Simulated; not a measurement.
Ag(CO)(CN) (AgC₂NO), relaxed as a singlet with RKS PBE0-D4/def2-SVP, starting from the GFN2-xTB geometry. Force threshold 0.02 eV/Å.

In the def2 sets Ag takes a core potential; there is no spin–orbit coupling.

Start:

```xyz
5

Ag    0.520    0.056   -0.415
C     1.329    1.145    1.042
O     1.089    1.519    2.084
C    -1.036   -1.048   -1.142
N    -1.903   -1.672   -1.569
```

(1) Estimate the energy that the relaxation releases and the steps that it takes.

(2) Does the start keep its bonding and symmetry?

(3) Predict the relaxed structure.

Results:

(1) 0.33 eV, in 7 steps; 8.5 s on 2 threads of AMD EPYC 9R45 on a shared host. No frequencies were taken in this run, so the end may be a saddle point.

(2) By distances, no bond broke or formed. The bond that changes most is Ag1–C2, from 1.99 to 2.04 Å (atoms count from 1). Point group Cs at the start, C∞v at the end, both within 0.05 Å.

(3) 
Cartesian coordinates in Å:
```
Ag 0.0043 0.0019 -0.0005
C 1.1213 1.1453 1.2606
O 1.7362 1.7767 1.9589
C -1.1101 -1.1350 -1.2505
N -1.7518 -1.7888 -1.9686
```
Bond lengths: 2 × Ag–C 2.02 to 2.04 Å; 1 × C–O 1.12 Å; 1 × C–N 1.16 Å.
